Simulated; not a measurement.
Start from `[F][InH][SH]` and change one atom or group to get `C[CH2][In]([F])[SH]`.

PBE0-D4/def2-TZVP geometries, multiplicity 1. Each molecule was computed in one conformer, which needn't be the lowest.

Elements past krypton have def2 core potentials.

```json
{"property": "HOMO–LUMO gap (B3LYP/def2-TZVPP) / eV", "`[F][InH][SH]`": "5.81"}
{"property": "size of the dipole moment (B3LYP/def2-TZVPP) / D", "`[F][InH][SH]`": "2.09"}
{"property": "HOMO–LUMO gap (ωB97M-V/def2-TZVPP) / eV", "`[F][InH][SH]`": "10.01"}
{"property": "size of the dipole moment (ωB97M-V/def2-TZVPP) / D", "`[F][InH][SH]`": "2.11"}
{"property": "HOMO energy (PBE/def2-TZVPP) / eV", "`[F][InH][SH]`": "-6.67"}
{"property": "LUMO energy (B3LYP/def2-TZVPP) / eV", "`[F][InH][SH]`": "-1.83"}
```

Give the same properties after the change, and the shifts. (Estimate.)

The program gave:
```
                                          property  `C[CH2][In]([F])[SH]`  shift
             HOMO–LUMO gap (B3LYP/def2-TZVPP) / eV                   5.84   0.03
  size of the dipole moment (B3LYP/def2-TZVPP) / D                   4.47   2.38
           HOMO–LUMO gap (ωB97M-V/def2-TZVPP) / eV                  10.20   0.19
size of the dipole moment (ωB97M-V/def2-TZVPP) / D                   4.38   2.27
                 HOMO energy (PBE/def2-TZVPP) / eV                  -6.41   0.26
               LUMO energy (B3LYP/def2-TZVPP) / eV                  -1.55   0.28
```

With PBE0 the HOMO rises by 0.24 eV and the LUMO rises by 0.32 eV, so the gap widens by about 0.08 eV. PBE moves the HOMO by 0.26 eV and ωB97M-V by 0.22 eV. The zero-point energy changes by 153.9 kJ/mol with +18 modes. Dipoles are sizes alone; their direction can turn.

B3LYP here is the variant with VWN-RPA as its local correlation; programs differ in this.

Positive LUMOs are unbound, so they and the gaps depend on the basis.

Wall times of runs on species here (5 to 11 atoms): PBE0-D4/def2-TZVPP single point (2 runs), 2.7 to 7 s each; B97M-V/def2-TZVPP single point (2 runs), 6.5 to 19 s each; wB97M-V/def2-TZVPP single point (2 runs), 7 to 25 s each; PBE0-D4/def2-TZVP relaxation (2 runs), 23 s to 4.1 min each; PBE0-D4/def2-TZVP vibrational analysis (2 runs), 53 s to 6.2 min each. They ran on 2 to 4 threads of AMD EPYC 7R13 (where recorded). Some hosts were shared, and the program was a development build.
